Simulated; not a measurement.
Reactions of FH4IOSi2 (`O[SiH](I)[SiH2]F`).

Gas-phase electronic energies from the program, PBE0-D4/def2-TZVP geometries. CBS: MP2 limit from def2 TZ/QZ plus the TZ coupled-cluster correction, frozen cores. This one scheme is used for every species. DFT in def2-TZVPP. Elements past krypton have def2 core potentials. For Ge, I outer-core shells are correlated without core-valence functions, which leaves a few kJ/mol of doubt a bond. Scalar relativity is left out up to krypton. Each species was taken in one conformer, which may not be the lowest.

| reaction | ωB97X-V (eV) | CCSD(T)/CBS(def2) (eV) |
| --- | --- | --- |
| `O[SiH](I)[SiH2]F` + `C=C` → `C=C[SiH](O)I` + `F[SiH3]` | -0.20 | -0.23 |
| `O[SiH](I)[SiH2]F` + `FC#[C][GeH3]` → `F[SiH2]C#[C][GeH3]` + `O[SiH](F)I` | -3.34 | -3.57 |
| `O[SiH](I)[SiH2]F` + `O[SiH2]F` → `O[SiH2][SiH2]F` + `O[SiH](F)I` | 0.09 | 0.12 |
| `O[SiH](I)[SiH2]F` + H–F → `O[SiH](F)I` + `F[SiH3]` | -1.68 | -1.65 |
| `O[SiH](I)[SiH2]F` + `[CH3][GeH]([F])[Cl]` → `C[SiH](O)I` + `F[SiH2][GeH]([F])[Cl]` | -0.18 | -0.16 |
| `O[SiH](I)[SiH2]F` + `[SiH3]P` → `F[SiH2]P[SiH3]` + `O[SiH2]I` | -0.36 | -0.39 |
| `O[SiH](I)[SiH2]F` + `O[SiH2]F` → `F[SiH2]O[SiH2]F` + `O[SiH2]I` | -1.41 | -1.45 |
| `O[SiH](I)[SiH2]F` + `BC` → `CB[SiH](O)I` + `F[SiH3]` | -0.01 | -0.05 |
| `O[SiH](I)[SiH2]F` + `BC(=C)S` → `BC(=C)S[SiH2]F` + `O[SiH2]I` | -0.72 | -0.75 |
| `O[SiH](I)[SiH2]F` + `CN[SiH](O)O` → `CN([SiH2]F)[SiH](O)O` + `O[SiH2]I` | -0.87 | -0.90 |

Largest T1 diagnostic: 0.013, for `[SiH3]P`.

Wall-clock times of runs on species here (2 to 15 atoms): PBE0-D4/def2-TZVPP single point (23 runs), 0.15 to 15 s each on 2 to 4 threads, plus one NVIDIA H100 GPU for one of the runs; PBE0-D4/def2-TZVP vibrational analysis (15 runs), 1.2 s to 9 min each on 2 to 4 threads. They ran on various AMD EPYC, Arm Neoverse and Intel Xeon processors (where recorded). Some hosts and some GPUs were shared, so the times are rough. The program was a development build.
